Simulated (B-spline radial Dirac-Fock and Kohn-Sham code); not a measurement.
# Es³³⁺: scattering cross sections and density moments

System: Es³³⁺, configuration 1s2 2s2 2p6 3s2 3p6 3d10 4s2 4p6 4d10 4f14 5s2 5p4.

These are calculated numbers from a radial B-spline solver; the model is Dirac-Fock densities.

* Sum of ⟨r⟩: 15.92 bohr
* Sum of ⟨r²⟩: 5.984 bohr²
* Sum of ⟨1/r⟩: 864.57 per bohr
* Langevin diamagnetic susceptibility: -4.74 × 10⁻⁶ cm³/mol
* Lamb shielding (α²/3)Σ⟨1/r⟩: 15350 ppm

Coherent scattering is the Thomson cross section weighted by f₀², without anomalous dispersion; incoherent scattering is Klein-Nishina weighted by S. The Lamb formula is the non-relativistic shielding expression. Electron correlation is left out. A dash stands where the photon energy is too low for the impulse approximation behind that column.

```tsv
hν (keV)	coherent (b)	incoherent (b)	incoherent per electron (b)
2	2848	–	–
10	2028	5.105	0.0774
17.4793	1292	9.727	0.147
20	1118	11.02	0.167
30	682.6	15.17	0.230
50	340.5	20.34	0.308
200	35.10	23.35	0.354
500	6.652	18.20	0.276
```

Incoherent scattering overtakes coherent scattering between 200 and 500 keV.
